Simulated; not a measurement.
**Cost against result**

Saddle point of CH5BrOSi, closed shell (CH₅BrOSi ([CH3][SiH]([OH])[Br]) → CH₄OSi ([CH3][SiH][O]) + HBr; bonds formed: Br2–H4; bonds broken: Si1–Br2, O3–H4), PBE0-D4/def2-TZVP structure:

```csv
atom,x (Å),y (Å),z (Å)
Si1,-0.6527,0.7356,0.0913
Br2,1.1419,-0.9125,-2.3358
O3,-0.2706,1.3681,-1.2766
H4,0.3700,0.6229,-1.8410
H5,-1.8290,1.3522,0.7382
C6,0.1980,-0.5792,1.0238
H7,1.1971,-0.7438,0.6183
H8,-0.3656,-1.5099,0.8918
H9,0.2109,-0.3334,2.0901
```

Barriers are electronic and count from the start structure reached by relaxing down the imaginary mode.

Basis: as named in each row; cores frozen in the correlated methods. Filled d shells of the heavier atoms are correlated. The def2 sets are not built for correlating such inner shells, so the correlated values are less sure here. B3LYP uses VWN-RPA correlation. Extrapolation: Hartree–Fock as exp(−7.88 √X), correlation as X^−2.97.

Times are rough, for one single point on 4 threads of a shared host (Arm Neoverse V1).

The estimate by CCSD(T) at an estimated basis limit (MP2 extrapolated from triple and quadruple zeta, plus CCSD(T) − MP2 in triple zeta) is 2.758 eV.

```tsv
method	basis	time (s)	barrier (eV)	method less estimate
HF	STO-3G	under 1	4.384	1.625
PBE-D4	STO-3G	under 1	2.652	-0.106
SPW92	def2-SVP	under 1	2.393	-0.365
B3LYP-D4	6-31G	under 1	2.234	-0.524
PBE-D4	def2-SVP	1	2.424	-0.335
PBE0-D4	def2-SVP	1	2.681	-0.077
SPW92	def2-TZVPP	1	2.380	-0.378
PBE-D4	def2-TZVPP	2	2.425	-0.333
BLYP-D4	def2-TZVPP	2	2.317	-0.441
B3LYP-D4	def2-TZVPP	2	2.530	-0.228
BHLYP-D4	def2-TZVPP	2	2.775	0.017
PBE0-D4	def2-TZVPP	3	2.665	-0.093
CAM-B3LYP-D4	def2-TZVPP	3	2.623	-0.135
r2SCAN-D4	def2-TZVPP	4	2.596	-0.162
r2SCAN0-D4	def2-TZVPP	4	2.750	-0.009
B2PLYP	def2-TZVPP	5	2.613	-0.145
PBE-QIDH	def2-TZVPP	5	2.799	0.041
wB97M-V	def2-SVP	5	2.716	-0.042
CCSD(T)	def2-SVP	5	2.765	0.007
wB97X-V	def2-TZVPP	6	2.745	-0.014
RPA on PBE	def2-TZVPP	7	2.722	-0.036
wB97M-V	def2-TZVPP	8	2.694	-0.064
B97M-V	def2-TZVPP	9	2.677	-0.081
MP2	def2-QZVPP	18	2.726	-0.032
CCSD(T)	def2-TZVPP	130	2.748	-0.010
```

All methods are single points on the PBE0-D4 structures.

No T1 diagnostic of these runs exceeds 0.015.

Labels in which every atom is bracketed show which atoms are joined, not bond orders.
